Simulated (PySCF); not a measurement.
Some computed properties have been withheld. Give your best values.

Compound: NiCpI(PH3), C5H8INiP (singlet state).
SMILES: `[PH3]->[Ni+]1234([I])<-[cH]5[cH]->1[cH]->2[cH-]->3[cH]->45`

```json
{"property": "point group", "level": "PBE0-D3(BJ)/def2-SVP", "value": "C1"}
{"property": "rotational constants A, B, C", "level": "PBE0-D3(BJ)/def2-SVP", "value": "?"}
{"property": "dipole moment", "level": "CAM-B3LYP/def2-SVPD", "value": "4.91 D"}
{"property": "HOMO energy", "level": "CAM-B3LYP/def2-SVPD", "value": "?"}
{"property": "LUMO energy", "level": "CAM-B3LYP/def2-SVPD", "value": "-1.23 eV"}
{"property": "lowest singlet excitation", "level": "TDDFT CAM-B3LYP/def2-SVPD", "value": "1.20 eV (1030 nm, f = 0.000)"}
{"property": "strongest line among the 15 lowest singlet transitions", "level": "TDDFT CAM-B3LYP/def2-SVPD", "value": "?"}
{"property": "lowest triplet excitation (Tamm–Dancoff)", "level": "TDA CAM-B3LYP/def2-SVPD", "value": "0.51 eV"}
{"property": "static isotropic polarisability", "level": "CAM-B3LYP/def2-SVPD", "value": "143.9 au"}
{"property": "vertical ionisation energy", "level": "ΔSCF CAM-B3LYP/def2-SVPD", "value": "?"}
{"property": "vertical electron affinity", "level": "ΔSCF CAM-B3LYP/def2-SVPD", "value": "1.37 eV"}
{"property": "13C chemical shifts (computed TMS as zero) by class", "level": "GIAO B3LYP/pcSseg-1 (pcSseg-2 on Ni, def2-TZVP on I)", "value": "96.8 (5 C) ppm"}
{"property": "1H chemical shifts (computed TMS as zero) by class", "level": "GIAO B3LYP/pcSseg-1 (pcSseg-2 on Ni, def2-TZVP on I)", "value": "4.84 (5 H), 4.19 (3 H) ppm"}
```

Electronic properties: PySCF, gas phase, density fitting. Geometry: PBE0-D3(BJ)/def2-SVP; no solvent or vibrations. Atoms past krypton carry effective core potentials; spin–orbit coupling is left out. NMR classes are plain means over equivalent atoms (diastereotopic ones count apart unless rotation or inversion swaps them), as if these changed places fast; in this geometry the members of some classes differ.

Problem. The HOMO energy?

Solution. -6.97 eV.

Problem. Give the vertical ionisation energy.

Solution. 7.20 eV.

Problem. What are the rotational constants A, B, C?

Solution. 1.497, 0.642, 0.504 GHz.

Problem. The strongest line among the 15 lowest singlet transitions?

Solution. S9 at 5.11 eV (243 nm, f = 0.218).

 With B = h/(8π²I), that is 505.379 GHz u Å² over I, the principal moments of inertia are 337.6, 786.7 and 1001.8 u Å² (most abundant isotopes); the inertial defect Ic − Ia − Ib is -122.5 u Å² (zero for a rigid planar frame, negative otherwise). The polarisability is 21.32 Å³ as a volume (1 au = 0.148185 Å³). The ΔSCF ionisation energy exceeds −ε(HOMO) by 0.23 eV with CAM-B3LYP. The principal polarisabilities are 112.9, 147.3 and 171.4 au; their mean is the isotropic value.

Cost: 3 timed runs behind this (inputs of 16 atoms) took 3.8 to 29 min of wall time each, on one thread of Intel Xeon at 2.5 GHz. Among them: PBE0-D3(BJ)/def2-SVP geometry optimisation, 25 min; TDDFT CAM-B3LYP/def2-SVPD, 29 min. This isn't a like-for-like benchmark. The hosts were shared, so the times are rough.
